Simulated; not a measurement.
Reaction (redistribution): `[CH3][Al]([CH3])[OH]` + `N=C(N)[SeH]` → `[CH3][Al]([OH])[C](=N)N` + `C[SeH]`

Isolated molecules relaxed with PBE0-D4/def2-TZVP; ΔE leaves out vibrations. CBS: MP2 limit from def2 TZ/QZ plus the TZ coupled-cluster correction, frozen cores. DFT in def2-TZVPP. HSE06 is defined as in plane-wave codes. For Se outer-core shells are correlated without core-valence functions, which leaves a few kJ/mol of doubt a bond. Scalar relativity is left out up to krypton. One conformer a species, not always the lowest.

`[CH3][Al]([CH3])[OH]`:

```xyz
11

C     0.677    1.084   -1.339
Al    0.280    0.100    0.291
C    -1.195   -1.168    0.473
O     1.304    0.418    1.617
H    -0.208    1.606   -1.718
H     1.000    0.407   -2.138
H     1.468    1.821   -1.188
H    -2.095   -0.660    0.839
H    -0.976   -1.972    1.182
H    -1.459   -1.625   -0.484
H     1.205   -0.012    2.465
```

`N=C(N)[SeH]`:

Z-matrix (Å, degrees):
```
C
N 1 1.365
Se 1 1.951 2 110.2
N 1 1.261 2 122.4 3 176.2
H 2 1.005 1 117.8 3 35.5
H 2 1.009 1 114.3 3 176.9
H 3 1.466 1 93.2 2 -153.1
H 4 1.012 1 113.4 2 -171.4
```

`[CH3][Al]([OH])[C](=N)N`:

Cartesian coordinates in Å:
```
C -1.645 0.089 1.415
Al -0.324 -0.568 0.148
O -0.204 -2.173 -0.400
C 1.004 0.648 -0.654
N 0.987 1.911 -0.409
N 1.970 0.146 -1.470
H -2.313 0.818 0.944
H -2.267 -0.712 1.820
H -1.168 0.598 2.257
H -0.764 -2.898 -0.129
H 0.239 2.149 0.235
H 1.910 -0.798 -1.802
H 2.576 0.790 -1.956
```

`C[SeH]`:

Cartesian coordinates in Å:
```
C -0.308 -0.449 -0.036
Se 0.554 1.034 0.890
H -1.014 -0.080 -0.775
H -0.846 -1.008 0.729
H 0.435 -1.096 -0.497
H 1.180 1.600 -0.312
```

**Question.** Is it downhill or uphill in electronic energy at CCSD(T)/CBS, and by how much? (An estimate is asked.)

**Answer.** Computed: Uphill: ΔE = +4.2 kcal/mol.

**Question.** What do these levels give: B97M-V, r2SCAN0-D4, HSE06-D4, HF/def2-SVP, MP2/def2-TZVPP, SCS-MP2/def2-QZVPP? (Best estimate.)

**Answer.** The calculation gave: B97M-V 6.3, r2SCAN0-D4 5.6, HSE06-D4 5.2, HF/def2-SVP 3.3, MP2/def2-TZVPP 5.5, SCS-MP2/def2-QZVPP 4.3 kcal/mol.

Largest T1 diagnostic among the species: 0.014.

At CCSD(T), def2-SVP lies +1.3 kcal/mol from the extrapolated value and def2-TZVPP +0.2 kcal/mol. From BLYP to BHLYP (50 % exact exchange), in def2-TZVPP and without D4, ΔE moves by −1.1 kcal/mol. Leaving LDA and LC-ωPBE aside and taking each functional with its dispersion term where it has one, the values, not all of them listed here, spread over 2.8 kcal/mol, from BHLYP-D4 to r2SCAN-D4. LDA lies +1.1 kcal/mol from PBE without D4.

Wall times of runs on species here (6 to 13 atoms): LC-wPBE/def2-TZVPP single point (2 runs), 3.4 to 3.5 s each on 2 to 4 threads; BHLYP-D4/def2-TZVPP single point (4 runs), 1.6 to 6.5 s each on 2 to 4 threads; HSE06-D4/def2-TZVPP single point, 7 s on 2 threads; B97M-V/def2-TZVPP single point (4 runs), 6.5 to 21 s each on 2 to 4 threads; PBE0-D4/def2-TZVP relaxation (4 runs), 9.5 s to 1.9 min each on 2 to 4 threads; PBE0-D4/def2-TZVP vibrational analysis (4 runs), 43 s to 4.7 min each on 2 to 4 threads. They ran on Arm Neoverse V1 or Arm Neoverse V2 (where recorded). Some hosts were shared with other jobs. The program was a development build.
